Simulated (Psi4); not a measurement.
NO$_{2}$, charge -1, singlet, at a GFN2-xTB geometry (a state made from the parent by changing its charge) (a gas-phase anion, which may not be bound at this level). Base run: Psi4 1.11 with BLYP/6-31G**.

Here is a job for Psi4.
```
memory 2 GB

molecule mol {
-1 1
  O     1.084269   -0.211408   -0.000159
  N     0.004207    0.460245    0.011522
  O    -1.087950   -0.191307   -0.009923
}

set basis 6-31g**
set reference rks

energy('blyp')
print_variables()
```

Variants of this job, named by their change:

```
change                       ΔE vs base (mEh)  SCF cycles  grid points  basis functions
---------------------------  ----------------  ----------  -----------  ---------------
base                                    0.000           9        63409               45
dft_radial_points = 150                 0.000           9       126215               45
scf_type = dfdirj+cosx                  0.001          10        63409               45
dft_pruning_scheme = robust             0.000           9        43255               45
guess = modhuckel                       0.000           9        63409               45
dft_radial_scheme = becke               0.000           9        55227               45
basis_guess = sto-3g                    0.000           9        63409               45
level_shift = 1.0                       0.000           8        63409               45
dft_spherical_points = 434              0.000           9        91095               45
dft_radial_points = 50                  0.000           9        42912               45
scf_type = disk_df                      0.000           9        63409               45
d_convergence = 1e-10                   0.000          12        63409               45
dft_radial_points = 35                 -0.075           9        30116               45
```

A gas-phase anion may not be bound at this level; its values then depend on the basis.
